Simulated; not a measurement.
Program: an electronic-structure code. Geometries: PBE0-D4/def2-TZVP. ΔE: electronic, gas phase. CCSD(T)/CBS is the MP2 limit (def2-TZVPP, def2-QZVPP) plus CCSD(T) − MP2 in def2-TZVPP, frozen cores. This one scheme is used for every species. Functionals use def2-TZVPP. B3LYP here is the variant with VWN-RPA as its local correlation; programs differ in this. Each species was taken in one conformer, which may not be the lowest. Close contacts that the SMILES don't draw, and that count in the energies: Cl···B 2.22 Å in `B[SiH2]CCl`.

Reaction (formal exchange of groups at the Si–B bond): `B[SiH2]CCl` + SiH₄ → `[SiH3][SiH2]CCl` + BH₃

```tsv
level	ΔE (kJ/mol)	difference from CCSD(T)/CBS
PBE-D4	-2.5	13.2
PBE0-D4	-9.2	6.5
B3LYP-D4	-18.5	-2.8
ωB97M-V	-9.2	6.5
B2PLYP	-17.6	-1.9
PBE	-3.0	12.7
B3LYP	-19.5	-3.8
HF/def2-TZVPP	-48.3	-32.6
MP2/def2-TZVPP	-12.1	3.6
SCS-MP2/def2-TZVPP	-18.2	-2.5
CCSD/def2-TZVPP	-20.3	-4.6
HF/def2-QZVPP	-48.8	-33.1
MP2/def2-QZVPP	-13.0	2.7
SCS-MP2/def2-QZVPP	-19.3	-3.6
MP2/CBS(def2)	-13.4	2.3
CCSD/CBS(def2)	-21.6	-5.9
CCSD(T)/CBS	-15.7	0
```

Largest T1 diagnostic among the species: 0.011.

In def2-TZVPP, CCSD(T) changes the Hartree–Fock value by +33.9 kJ/mol (the triples alone add +5.9 kJ/mol) and MP2 changes it by +36.2 kJ/mol. From PBE to PBE0 (25 % exact exchange), in def2-TZVPP and without D4, ΔE moves by −6.2 kJ/mol.

CCSD(T)/CBS has its own doubt, a few kJ/mol and more with outer-core shells, so smaller differences from it don't rank the levels.

Wall-clock times of runs on species here (4 to 11 atoms): PBE-D4/def2-TZVPP single point (4 runs), 0.6 to 3.6 s each; CCSD(T)/def2-TZVPP single point (4 runs), 0.85 s to 1.9 min each. They ran on 2 to 4 threads of Arm Neoverse V2 (where recorded). Some hosts were shared, so the times are rough. The program was a development build.
